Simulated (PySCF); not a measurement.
C3H7ClSi, SMILES Cl/C=C/[SiH2]C.

Geometry optimised at PBE0-D3(BJ)/def2-SVP. The structure was generated by enumeration; whether it is a known compound was not checked. The values are those of a single conformer.

Two levels are set side by side: PBE/def2-TZVP (PySCF) and r2SCAN/def2-TZVP (PySCF). Same geometry, gas phase. Differences are taken from unrounded values.

| quantity | r2SCAN | PBE | PBE minus r2SCAN |
|---|---|---|---|
| orbital gap (eV) | 5.13 | 4.72 | -0.40 |
| highest occupied level (eV) | -6.60 | -6.37 | 0.24 |
| lowest empty level (eV) | -1.48 | -1.64 | -0.17 |
| dipole moment (D) | 1.44 | 1.36 | -0.08 |
| mean polarisability (bohr³) | 78.6 | 80.5 | 2.0 |

Rough cost on one machine, each run with all the roots and properties that it gave: r2SCAN against PBE about 4 times.
